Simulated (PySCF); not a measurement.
Isomers or forms in the set C2B10H12. Isolated molecules, 0 K electronic values unless said otherwise. Each species was relaxed from one start; no search for lower structures was made at this level.

Calculation: CAM-B3LYP-D3(BJ)/def2-SVP // B3LYP-D3(BJ)/def2-SVP (PySCF 2.14.0). 

```csv
species,hole reorganisation energy (four-point) (eV),HOMO–LUMO gap (eV),S1 oscillator strength
ortho-carborane,1.206,11.06,0.000
meta-carborane,1.186,11.21,0.026
para-carborane,0.750,11.28,0.000
```
